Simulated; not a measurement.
Family: H-ended Si nanodots with Al on the central site. Isolated molecules, 0 K electronic values unless said otherwise. Each species was relaxed from one start; no search for lower structures was made at this level.

Level of theory: the program with PBE-D3(BJ)/def2-SVP.

```tsv
species	highest occupied spin orbital (eV)	dipole moment (D)	vertical electron affinity (Delta-SCF) (eV)
AlSi16H36 nanodot (central Si replaced)	-5.36	2.06	…
AlSi28H36 nanodot (central Si replaced)	-5.67	0.86	3.73
AlSi34H36 nanodot (central Si replaced)	…	…	3.73
AlSi58H60 nanodot (central Si replaced)	-5.47	1.63	4.01
```

Question: Fill in the missing entries.

Answer: 
- AlSi16H36 nanodot (central Si replaced), vertical electron affinity (Delta-SCF) (eV): 3.17
- AlSi34H36 nanodot (central Si replaced), highest occupied spin orbital (eV): -5.62
- AlSi34H36 nanodot (central Si replaced), dipole moment (D): 0.88
